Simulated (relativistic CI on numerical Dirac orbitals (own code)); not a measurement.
Calculated at this level of theory: Dirac-Coulomb-Breit CI, orbitals from a KLI potential per configuration, model QED (radiative potential, 1s self-energy scaled to tabulated hydrogen-like ionisation energies up to Z = 110 and extrapolated), unscaled Slater integrals (own radial code, finite nucleus).

Configuration list (outside the closed core [Ar] 3d10): 4s²4p⁶4d¹⁰, 4s²4p⁶4d⁹4f, 4s²4p⁵4d¹⁰4f, 4s4p⁶4d¹⁰4f, 4s²4p⁶4d⁹5s, 4s²4p⁶4d⁹5p, 4s²4p⁶4d⁹5d, 4s²4p⁵4d¹⁰5s, 4s²4p⁶4d⁹5f, 4s²4p⁵4d¹⁰5p, 4s²4p⁶4d⁹5g, 4s²4p⁶4d⁹6s, 4s²4p⁵4d¹⁰5d, 4s²4p⁶4d⁹6p, 4s4p⁶4d¹⁰5s, 4s²4p⁵4d¹⁰5f, 4s²4p⁶4d⁹6d, 4p⁶4d¹⁰4f², 4p⁶4d⁹4f³, 4p⁵4d¹⁰4f³, 4p⁶4d⁹4f²5s, 4p⁶4d⁹4f²5p, 4p⁶4d⁹4f²5d. Double excitations out of closed p, d and f shells are left out; levels of such configurations are missing from the list, as are those of other unlisted configurations, and high levels can miss mixing partners. These lack a partner that the ground configuration has and come out too high: 4s²4p⁵4d¹⁰5s, 4s²4p⁶4d⁹5f, 4s²4p⁵4d¹⁰5p, 4s²4p⁶4d⁹5g, 4s²4p⁶4d⁹6s.

At this charge energies of transitions that change n are usually good to better than 1 %, and those within a shell (Δn = 0) to a few per cent.

Outline of the computed level scheme of Rg LXVI. Lowest level of each configuration: 4s²4p⁶4d¹⁰ ¹S0 at 0.00 eV; 4s²4p⁶4d⁹4f ³P°0 at 371.74 eV; 4s²4p⁵4d¹⁰4f ³D1 at 878.56 eV; 4s²4p⁶4d⁹5s ³D3 at 1213.24 eV; 4s²4p⁶4d⁹5p ³P°2 at 1324.46 eV; 4s²4p⁵4d¹⁰5s ³P°2 at 1716.64 eV.

Some strong electric-dipole decays among the lowest 45 levels: 4s²4p⁵4d¹⁰4f ³G3 → 4s²4p⁶4d⁹4f ³H°4 (3.7e+13 s⁻¹); 4s²4p⁶4d⁹5p ¹P°1 → 4s²4p⁶4d¹⁰ ¹S0 (3.5e+13 s⁻¹); 4s²4p⁵4d¹⁰5s ¹P°1 → 4s²4p⁶4d¹⁰ ¹S0 (2.5e+13 s⁻¹); 4s²4p⁵4d¹⁰4f ³F2 → 4s²4p⁶4d⁹4f ³F°2 (2.2e+13 s⁻¹); 4s²4p⁶4d⁹5p ³D°1 → 4s²4p⁶4d¹⁰ ¹S0 (2.1e+13 s⁻¹); 4s²4p⁵4d¹⁰4f ³F2 → 4s²4p⁶4d⁹4f ³G°3 (1.8e+13 s⁻¹); 4s²4p⁵4d¹⁰4f ³G3 → 4s²4p⁶4d⁹4f ³G°3 (1.5e+13 s⁻¹); 4s²4p⁶4d⁹4f ¹P°1 → 4s²4p⁶4d¹⁰ ¹S0 (1.4e+13 s⁻¹).

LS names give the leading component of a level, which can be under half, so a name can repeat, a term be missing and a line seem to break the LS rules.

The run behind this took 8.1 s (wall time) on one thread of Intel Xeon Platinum 8259CL (Skylake/Cascade Lake). The host was shared with other jobs, which can slow a run.
